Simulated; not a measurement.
Geometry optimisation, RKS BHLYP-D4/def2-SVP.

The input (input.yaml):

```yaml
crystal:
  periodic: [false, false, false]
  atoms:
    - { symbol: B, position_ang: [-0.7402, 1.9211, 1.0698] }
    - { symbol: "N", position_ang: [-0.5646, 0.4598, 1.1029] }
    - { symbol: Ge, position_ang: [0.0966, -0.0479, -0.5667] }
    - { symbol: C, position_ang: [0.3541, -1.9761, -0.6182] }
    - { symbol: O, position_ang: [1.749, 0.6726, -0.8013] }
    - { symbol: H, position_ang: [-0.2564, 2.6807, 1.8458] }
    - { symbol: H, position_ang: [-1.5028, 2.4389, 0.2695] }
    - { symbol: H, position_ang: [-1.4608, 0.0311, 1.191] }
    - { symbol: H, position_ang: [-0.8148, 0.4397, -1.6428] }
    - { symbol: H, position_ang: [1.07441, -2.28646, 0.09926] }
    - { symbol: H, position_ang: [-0.58483, -2.513, -0.58185] }
    - { symbol: H, position_ang: [0.79514, -2.19872, -1.67085] }
    - { symbol: H, position_ang: [2.2234, 0.399, -0.0183] }
basis:
  gaussian: { orbitals: def2-SVP }
hamiltonian:
  xc: { name: BHLYP }
  dispersion: d4
relax:
  f_tol: 0.015
  max_steps: 40
```

Launched with:

```bash
$ dft run input.yaml --threads 2 --pin off --max-ram 3072MiB --backend cpu --events-out ev --progress --plain --runs-dir out
```

Where does it end, and by what steps?

It did not converge within its limit. After 39 steps the energy has fallen by 1.576 eV; H7 moved furthest, 1.73 Å.

```csv
step,energy less start (eV),largest force component (eV/Å),accepted
0,0.0000,3.024,yes
2,-0.3876,0.592,yes
4,-0.7514,0.847,yes
6,-1.0917,0.563,yes
8,-1.3362,1.529,yes
10,-1.4980,0.235,yes
12,-1.5182,0.871,yes
14,-1.5335,0.213,yes
16,-1.5208,1.215,no
18,-1.5381,0.654,no
20,-1.5435,0.244,yes
22,-1.5468,0.201,yes
24,-1.5533,0.140,yes
26,-1.5521,0.456,no
28,-1.5557,0.948,no
30,-1.5657,0.092,yes
32,-1.5682,0.092,yes
34,-1.5716,0.165,yes
36,-1.5733,0.088,yes
38,-1.5747,0.114,yes
39,-1.5761,0.130,yes
```

```xyz
13
Properties=species:S:1:pos:R:3
B -0.798 1.863 1.106
N -0.842 0.560 0.620
Ge 0.268 -0.112 -0.702
C 0.254 -2.040 -0.626
O 1.913 0.407 -0.327
H -0.008 2.643 0.630
H -1.538 2.217 1.984
H -1.502 -0.083 1.038
H -0.155 0.473 -2.053
H 0.589 -2.367 0.361
H -0.749 -2.433 -0.811
H 0.931 -2.452 -1.377
H 2.006 1.343 -0.165
```

Run time: 3.2 min on 2 threads of Arm Neoverse V2, with other jobs on the host, peak memory 0.34 GiB.
